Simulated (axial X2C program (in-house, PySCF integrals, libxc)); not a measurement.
## Spin–orbit effects down a group: molecules with Cl, PBE

All values come from calculations with an axial X2C code built on PySCF integrals, spin-free (one-electron X2C) or two-component (2c: spin–orbit coupling with atomic mean-field Coulomb and Gaunt terms, which also bring small scalar terms), in Dyall basis sets with cores contracted in-house; open shells are unrestricted.

Basis sets: B dyall-v3z, Cl dyall-av3z, Ga dyall-cv3z, Nh dyall-cv3z, Tl dyall-cv3z.

```csv
molecule,spin-free state,Re (Å),ωe (cm⁻¹),De (eV),2c state,Re 2c (Å),ωe 2c (cm⁻¹),De 2c (eV)
BCl,"M_S = 0, Λ = 0",1.734,802.5,5.49,Ω = 0,1.735,802.3,5.48
GaCl,"M_S = 0, Λ = 0",2.238,344.6,4.92,Ω = 0,2.239,344.5,n/a
TlCl,"M_S = 0, Λ = 0",2.530,268.3,4.53,Ω = 0,2.523,268.9,4.00
NhCl,"M_S = 0, Λ = 0",2.652,249.0,4.42,Ω = 0,2.596,250.9,2.81
```

Work out the shifts from the spin-free to the two-component result.



```json
{"molecule": "BCl", "2c state": "Ω = 0", "ΔRe (Å)": "0.001", "Δωe (cm⁻¹)": "-0.2", "ΔDe (eV)": "-0.01"}
{"molecule": "GaCl", "2c state": "Ω = 0", "ΔRe (Å)": "0.001", "Δωe (cm⁻¹)": "-0.1", "ΔDe (eV)": "n/a"}
{"molecule": "TlCl", "2c state": "Ω = 0", "ΔRe (Å)": "-0.007", "Δωe (cm⁻¹)": "0.6", "ΔDe (eV)": "-0.53"}
{"molecule": "NhCl", "2c state": "Ω = 0", "ΔRe (Å)": "-0.056", "Δωe (cm⁻¹)": "1.9", "ΔDe (eV)": "-1.61"}
```

Shifts of one unit in the last digit are rounding.

Each entry is the lowest single determinant of a limited PBE0 search at one distance. De goes to single-determinant-based atoms at the same level (for ions the charge split of lowest energy) and is withheld (n/a) where an atom does not fit its ground term or J level. Main or longest-lived isotopes. Some light 2c atoms are not at their ground J level, so De misses part of their lowering (0.04 eV or less). The functionals have no current term, which raises determinants with orbital currents.

Run times: 8 timed runs behind this (inputs of 2 atoms) took 1.1 to 17 s of wall time each (median 3.4 s), on 1 to 2 threads of AMD EPYC 7571 or Intel Xeon at 2.3 GHz. The hosts were shared, so the times are rough.
